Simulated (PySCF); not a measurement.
C₃H₃F₃, SMILES F[C@H]1[C@H](F)[C@H]1F.

Coordinates come from a PBE0-D3(BJ)/def2-SVP optimisation. The structure was generated by enumeration; whether it is a known compound was not checked.

Two levels are set side by side: PBE/def2-TZVP (PySCF) and M06-2X/def2-TZVP (PySCF). Same geometry, gas phase. Differences are taken from unrounded values.

| quantity | M06-2X |
|---|---|
| orbital gap (eV) | 11.32 |
| highest occupied level (eV) | -10.01 |
| lowest empty level (eV) | 1.31 |
| dipole moment (D) | 1.26 |
| mean polarisability (bohr³) | 34.4 |

Question: What does PBE give, and how far is it from M06-2X? (The exact figures need the calculation; the answer reports its results.)

Answer: 
```json
[
 {"quantity": "orbital gap (eV)", "PBE": "6.24", "PBE minus M06-2X": "-5.08"},
 {"quantity": "highest occupied level (eV)", "PBE": "-6.92", "PBE minus M06-2X": "3.09"},
 {"quantity": "lowest empty level (eV)", "PBE": "-0.68", "PBE minus M06-2X": "-1.99"},
 {"quantity": "dipole moment (D)", "PBE": "1.11", "PBE minus M06-2X": "-0.15"},
 {"quantity": "mean polarisability (bohr³)", "PBE": "36.2", "PBE minus M06-2X": "1.7"}
]
```

Without exact exchange PBE keeps part of each electron's self-repulsion, which lifts occupied levels and narrows the gap. PBE's more diffuse valence density responds more strongly to a field. Differences between two approximate levels are no errors against the true value.

Rough cost on one machine, each run with all the roots and properties that it gave: M06-2X against PBE about 5 times.
